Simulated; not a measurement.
The gallium ion Ga3+, configuration [Ne] 3s1.5 3p6 3d10 4p0.5 (fractional occupations, a model configuration). Method: scalar-relativistic Kohn-Sham, PBE, spin-polarised, spherical densities, point nucleus; open shells are filled with parallel spins first; computed with a radial shooting solver on a logarithmic mesh with Libxc functionals.

Unscreened Slater integrals over Kohn-Sham orbitals (cm^-1). They are taken over the spin-up orbitals. Empty in this configuration: 4s.

\begin{tabular}{lr}
integral & value \\ \hline
F0(4p,4p) & 88492 \\
F2(4p,4p) & 47165 \\
F0(4p,3d) & 113430 \\
F2(4p,3d) & 25642 \\
G1(4p,3d) & 10075 \\
G3(4p,3d) & 8836.1 \\
F0(4p,3p) & 114740 \\
F2(4p,3p) & 22525 \\
G0(4p,3p) & 5800.0 \\
G2(4p,3p) & 6679.9 \\
F0(4p,3s) & 115050 \\
G1(4p,3s) & 6538.5 \\
F0(4p,4s) & 94726 \\
G1(4p,4s) & 63398 \\
F0(3d,3d) & 265190 \\
F2(3d,3d) & 123620 \\
F4(3d,3d) & 77085 \\
F0(3d,3p) & 278010 \\
F2(3d,3p) & 131880 \\
G1(3d,3p) & 162090 \\
G3(3d,3p) & 98932 \\
F0(3d,3s) & 282600 \\
G2(3d,3s) & 123250 \\
F0(3d,4s) & 129460 \\
G2(3d,4s) & 14022 \\
F0(3p,3p) & 294280 \\
F2(3p,3p) & 147120 \\
F0(3p,3s) & 299190 \\
G1(3p,3s) & 197940 \\
F0(3p,4s) & 131280 \\
G1(3p,4s) & 9005.4 \\
F0(3s,3s) & 304570 \\
F0(3s,4s) & 131740 \\
G0(3s,4s) & 6557.3 \\
F0(4s,4s) & 102890 \\
\end{tabular}

Derived for the open shells (J is the average intra-shell exchange parameter used in DFT+U). 4p: J = F2/5 = 9433 cm^-1.

Time and hardware: the calculation behind this took 0.26 s on one thread (processor not recorded).
